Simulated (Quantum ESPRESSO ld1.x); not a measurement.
Task: The mean radii <r> (bohr) of the occupied orbitals of an atom or ion are listed with their occupations. Calculated with ld1.x of Quantum ESPRESSO 7.5: scalar-relativistic Kohn-Sham, revPBE, spin-unpolarised, spherical densities, point nucleus.

orbital  occ.      <r>
1s          2  0.01236
2s          2  0.05189
2p          6  0.04936
3s          2   0.1341
3p          6   0.1400
3d         10   0.1278
4s          2   0.2885
4p          6   0.3138
4d         10   0.3244
4f         14   0.3151
5s          2   0.5862
5p          6   0.6609
5d         10   0.7533
6s          2    1.172
6p          2    1.350
5f          5   0.9392

Name the element and its charge.

Result: Z = 98, californium, charge +11: Cf11+ in [Hg] 5f5 6p2. The 1s radius gives Z: for a bare nucleus <r> = (2 gamma + 1)/(2Z) with gamma = sqrt(1 - (Z/c)^2), 0.01223 bohr for Z = 98, and screening makes it slightly larger (0.01236 here). The occupations add up to 87, and the charge is Z minus that.

Timing: the calculation behind this took 0.93 s of wall time on one thread of Intel Xeon at 2.6 GHz. The host was shared, so the time is rough.
